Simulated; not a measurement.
cis-Ti(THF)2F4 (C₈H₁₆F₄O₂Ti). The state is a singlet with charge 0. Geometry PBE-D4/def2-SVP.

```xyz
31

C     0.149    0.930    2.074
C     1.285    1.085    3.084
C     2.247    2.020    2.337
C     2.156    1.492    0.908
C     0.036   -1.793   -1.406
C    -0.873   -3.006   -1.592
C    -2.175   -2.354   -2.080
C    -2.240   -1.095   -1.219
F    -1.271    1.554   -2.639
F     0.261    3.149   -1.001
F     1.203    0.735   -1.772
F    -1.691    1.515    0.032
O     0.790    1.022    0.777
O    -0.854   -0.717   -1.016
Ti   -0.320    1.484   -1.148
H    -0.380   -0.042    2.125
H    -0.607    1.738    2.152
H     0.936    1.492    4.053
H     1.772    0.106    3.281
H     1.879    3.066    2.380
H     3.281    2.003    2.734
H     2.329    2.259    0.130
H     2.843    0.637    0.727
H     0.798   -1.909   -0.610
H     0.557   -1.498   -2.340
H    -0.453   -3.742   -2.305
H    -1.039   -3.526   -0.625
H    -2.089   -2.078   -3.151
H    -3.066   -3.000   -1.962
H    -2.759   -0.244   -1.699
H    -2.705   -1.283   -0.227
```

Single mean-field runs in def2-TZVP are fitted with def2-universal-jkfit.

Problem. Estimate the orbital energies around the gap (eV) with PBE-D4/def2-SVP, PBE-D4/def2-TZVP, r2SCAN-D4/def2-TZVP, PBE0-D4/def2-SVP, PBE0-D4/def2-TZVP.

Solution. 
```tsv
orbital	PBE-D4/def2-SVP	PBE-D4/def2-TZVP	r2SCAN-D4/def2-TZVP	PBE0-D4/def2-SVP	PBE0-D4/def2-TZVP
HOMO−13	-8.90	-8.98	-9.45	-10.71	-11.00
HOMO−12	-8.79	-8.97	-9.34	-10.52	-10.66
HOMO−11	-8.58	-8.87	-9.23	-10.41	-10.55
HOMO−10	-8.58	-8.69	-9.13	-10.38	-10.51
HOMO−9	-8.42	-8.67	-9.02	-10.18	-10.25
HOMO−8	-8.35	-8.55	-8.89	-10.08	-10.23
HOMO−7	-8.25	-8.42	-8.83	-10.05	-10.17
HOMO−6	-8.23	-8.38	-8.80	-10.04	-10.14
HOMO−5	-7.96	-8.27	-8.70	-9.91	-10.01
HOMO−4	-7.94	-8.26	-8.69	-9.89	-9.98
HOMO−3	-7.91	-8.20	-8.56	-9.67	-9.71
HOMO−2	-7.89	-8.16	-8.53	-9.64	-9.68
HOMO−1	-6.37	-6.54	-6.89	-8.08	-8.17
HOMO	-6.33	-6.50	-6.84	-8.04	-8.13
LUMO	-2.59	-2.81	-2.82	-1.88	-1.89
LUMO+1	-2.33	-2.55	-2.55	-1.64	-1.64
LUMO+2	-2.05	-2.28	-2.29	-1.38	-1.39
LUMO+3	-0.58	-0.86	-0.83	0.07	0.01
LUMO+4	0.04	-0.30	-0.19	0.72	0.49
LUMO+5	0.08	-0.21	0.40	0.80	0.64
```

Wall time of the runs with 31 atoms in the input: PBE-D4/def2-SVP single point, 5.5 s; PBE0-D4/def2-SVP single point, 5.5 s; PBE-D4/def2-TZVP single point, 8 s; r2SCAN-D4/def2-TZVP single point, 8 s; PBE0-D4/def2-TZVP single point, 11 s. They ran on one NVIDIA H100 GPU, with 2 threads of AMD EPYC 7R13. Launch command: `dft run in.yaml --threads 2 --pin off --events-out ev --progress --plain --max-ram 32768MiB --backend cuda --devices 0, --max-vram 18GiB`. This isn't a like-for-like benchmark. The hosts and some GPUs were shared, and the program was a development build.
